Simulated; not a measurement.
Ag3+, configuration [Ar] 3d10 4s1.75 4p6 4d8 5p0.25 (fractional occupations, a model configuration). Method: scalar-relativistic Kohn-Sham, TASK exchange with Perdew-Wang LDA correlation, spin-polarised, spherical densities, finite nucleus; open shells are filled with parallel spins first (spin-orbit coupling, left out, can overturn this in heavy ions); meta-GGA in the generalised Kohn-Sham scheme; Fermi nuclear charge, rms radius 4.5454 fm; computed with a radial shooting solver on a logarithmic mesh with Libxc functionals.

Unscreened Slater integrals over Kohn-Sham orbitals (hartree). They are taken over the spin-up orbitals.

\begin{tabular}{lr}
integral & value \\ \hline
F0(5p,5p) & 0.32676 \\
F2(5p,5p) & 0.17341 \\
F0(5p,4d) & 0.40809 \\
F2(5p,4d) & 0.12244 \\
G1(5p,4d) & 0.045031 \\
G3(5p,4d) & 0.040350 \\
F0(5p,4p) & 0.41849 \\
F2(5p,4p) & 0.10120 \\
G0(5p,4p) & 0.021491 \\
G2(5p,4p) & 0.027680 \\
F0(5p,4s) & 0.42212 \\
G1(5p,4s) & 0.029755 \\
F0(4d,4d) & 0.74305 \\
F2(4d,4d) & 0.37580 \\
F4(4d,4d) & 0.24774 \\
F0(4d,4p) & 0.81400 \\
F2(4d,4p) & 0.40868 \\
G1(4d,4p) & 0.51785 \\
G3(4d,4p) & 0.31815 \\
F0(4d,4s) & 0.83917 \\
G2(4d,4s) & 0.38605 \\
F0(4p,4p) & 0.91013 \\
F2(4p,4p) & 0.47795 \\
F0(4p,4s) & 0.94598 \\
G1(4p,4s) & 0.64313 \\
F0(4s,4s) & 0.98706 \\
\end{tabular}

Derived for the open shells (J is the average intra-shell exchange parameter used in DFT+U). 4d: Racah B = F2/49 - 5 F4/441 = 0.004861 hartree, C = 35 F4/441 = 0.01966 hartree, C/B = 4.05, F4/F2 = 0.659, J = (F2 + F4)/14 = 0.04454 hartree. 5p: J = F2/5 = 0.03468 hartree.

Timing: the run behind this took 0.26 s of wall time on one thread (processor not recorded).
